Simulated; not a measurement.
Species: Lu3+. Configuration: [Xe] 4f14 (the NIST ground configuration).

Calculated with a radial shooting solver on a logarithmic mesh with Libxc functionals: scalar-relativistic Kohn-Sham, PBE, spin-unpolarised, spherical densities, point nucleus.

Energy parts (hartree):
part                       energy
total                 -14561.8524
kinetic                15913.9882
electron-nucleus      -35820.5337
Hartree                 5644.1869
exchange-correlation    -299.4938

Orbitals (lengths in bohr, moments of r in powers of bohr; <r^-3> diverges for s and p1/2; r(max) is where P^2 peaks):
| orbital | occ. | eigenvalue (hartree) | r(max) | <r^-3> |
|---|---|---|---|---|
| 1s | 2 | -2325.251 | 0.01213 | - |
| 2s | 2 | -396.6226 | 0.06930 | - |
| 2p | 6 | -349.0081 | 0.05660 | 16860 |
| 3s | 2 | -90.63610 | 0.1957 | - |
| 3p | 6 | -76.35015 | 0.1931 | 3699 |
| 3d | 10 | -59.21289 | 0.1574 | 483.5 |
| 4s | 2 | -18.82524 | 0.4461 | - |
| 4p | 6 | -14.13938 | 0.4671 | 842.9 |
| 4d | 10 | -8.03028 | 0.4809 | 93.02 |
| 5s | 2 | -3.22314 | 1.042 | - |
| 5p | 6 | -2.13008 | 1.191 | 109.2 |
| 4f | 14 | -1.33053 | 0.4689 | 13.94 |

The highest occupied level is 4f at -36.205 eV. Summed over all electrons, <r^2> = 31.91 bohr^2, which gives a Langevin (diamagnetic) susceptibility term of -25.3 x 10^-6 cm^3/mol. For comparison, the ionisation energy in NIST's Atomic Spectra Database is 45.25 eV (semi-empirical). In exact Kohn-Sham theory the highest level is minus the ionisation energy, but local and semilocal functionals leave it too shallow, through self-interaction and a potential that decays too fast; potentials with the right tail come closer. The density falls to 0.001 e/bohr^3 at r = 3.06 bohr.

Run on one thread of a shared host, so times are rough (Intel(R) Xeon(R) Platinum 8259CL CPU @ 2.50GHz): 0.22 s of CPU time, 0.22 s wall, 14 iterations on 2501 mesh points.
